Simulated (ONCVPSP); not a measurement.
# LDA (Perdew-Wang 92) ONCV dataset for O, scalar-relativistic all-electron reference.

O, optimised norm-conserving Vanderbilt (ONCV), made with ONCVPSP 4.0.1 (LDA (Perdew-Wang 92), scalar-relativistic). Core [He], reference 2s2 2p4. Waves: 2s: rc 0.85 bohr, ncon 5, nbas 7, qcut 6.3 1/bohr, 2 projectors, debl 1.9 Ha; 2p: rc 1.20 bohr, ncon 4, nbas 7, qcut 10 1/bohr, 3 projectors, debl 3.3 Ha; d scattering state at 0.1 Ha: rc 1.15 bohr, ncon 4, nbas 7, qcut 7.6 1/bohr, 2 projectors, debl 2.2 Ha. Local part: polynomial inside 0.65 bohr (lpopt 5, dvloc0 2 Ha). Core correction: none.

All-electron outer shells of the reference configuration (LDA (PZ), scalar-relativistic, ld1.x):

```json
{"shell": "1s", "level (eV)": "-510.89", "outermost node (bohr)": "–", "outermost maximum (bohr)": "0.13"}
{"shell": "2s", "level (eV)": "-23.75", "outermost node (bohr)": "0.28", "outermost maximum (bohr)": "0.88"}
{"shell": "2p", "level (eV)": "-9.20", "outermost node (bohr)": "–", "outermost maximum (bohr)": "0.82"}
```

Q: Does the generator finish with these settings?

A: No. ONCVPSP 4.0.1 stopped with "test_data: must have ncon+3 <= nbas <= ncon+5, l= 0": the input breaks a rule of the program on the basis size: nbas must lie between ncon + 3 and ncon + 5.

Run time: the ONCVPSP run behind this lasted 0.01 s of wall time on one thread (processor not recorded).
